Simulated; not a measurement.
Species: Cl+. Configuration: [Ne] 3s1.75 3p4 3d0.25 (fractional occupations, a model configuration). Calculated with a radial shooting solver on a logarithmic mesh with Libxc functionals: scalar-relativistic Kohn-Sham, r2SCAN, spin-polarised, spherical densities, finite nucleus; open shells are filled with parallel spins first; meta-GGA in the generalised Kohn-Sham scheme; Fermi nuclear charge, rms radius 3.3654 fm.

Unscreened Slater integrals over Kohn-Sham orbitals (cm^-1). They are taken over the spin-up orbitals.

| integral | value |
|---|---|
| F0(3d,3d) | 70505 |
| F2(3d,3d) | 31669 |
| F4(3d,3d) | 19528 |
| F0(3d,3p) | 87387 |
| F2(3d,3p) | 38005 |
| G1(3d,3p) | 46447 |
| G3(3d,3p) | 27328 |
| F0(3d,3s) | 90472 |
| G2(3d,3s) | 32671 |
| F0(3d,2p) | 102130 |
| F2(3d,2p) | 10412 |
| G1(3d,2p) | 5411.8 |
| G3(3d,2p) | 3024.1 |
| F0(3p,3p) | 118800 |
| F2(3p,3p) | 60148 |
| F0(3p,3s) | 125600 |
| G1(3p,3s) | 83526 |
| F0(3p,2p) | 161680 |
| F2(3p,2p) | 27295 |
| G0(3p,2p) | 10807 |
| G2(3p,2p) | 10795 |
| F0(3s,3s) | 133690 |
| F0(3s,2p) | 177490 |
| G1(3s,2p) | 12978 |
| F0(2p,2p) | 495950 |
| F2(2p,2p) | 230330 |

Derived for the open shells (J is the average intra-shell exchange parameter used in DFT+U). 3p: J = F2/5 = 12030 cm^-1; in LS coupling 1D lies 6 F2/25 = 14440 cm^-1 above 3P. 3d: Racah B = F2/49 - 5 F4/441 = 424.9 cm^-1, C = 35 F4/441 = 1550 cm^-1, C/B = 3.65, F4/F2 = 0.617, J = (F2 + F4)/14 = 3657 cm^-1.

Time and hardware: the calculation behind this took 0.12 s of wall time on one thread of Arm Neoverse V2. The host was shared with other jobs.
